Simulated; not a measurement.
Reactions of C3H11BSi, SMILES `BCC[SiH2]C`.

Isolated molecules relaxed with PBE0-D4/def2-TZVP; ΔE leaves out vibrations. CCSD(T)/CBS is the MP2 limit (def2-TZVPP, def2-QZVPP) plus CCSD(T) − MP2 in def2-TZVPP, frozen cores. This one scheme is used for every species. Functionals use def2-TZVPP. Each species was taken in one conformer, which may not be the lowest.

| reaction | PBE0-D4 (kJ/mol) | PBE-D4 (kJ/mol) |
| --- | --- | --- |
| `BCC[SiH2]C` + `C[CH2][Al]([OH])[SH]` → `C[CH2][Al]([SH])[O]C` + `BCC[SiH3]` | 98 | 95 |
| `BCC[SiH2]C` + H₂ → `CC[SiH2]C` + BH₃ | -13 | -7 |
| `BCC[SiH2]C` → `CCB(C)[SiH3]` | -8 | -13 |
| `BCC[SiH2]C` + `BO` → `BOC[SiH2]C` + `BC` | 45 | 40 |
| `BCC[SiH2]C` → `C[SiH2]B(C)C` | -58 | -62 |

Problem. Give the CCSD(T)/CBS values in the same order. (An estimate is asked.)

Solution. Computed: 101, -16, 0, 47, -48 kJ/mol.

Largest T1 diagnostic: 0.014, for `BO`.

Wall times of runs on species here: CCSD(T)/def2-TZVPP single point (12 runs), 0.1 s to 16 min each. They ran on 2 to 4 threads of various AMD EPYC, Arm Neoverse and Intel Xeon processors (where recorded), plus one NVIDIA H100 GPU for 2 of the runs. Some shared hosts and GPUs; development build.
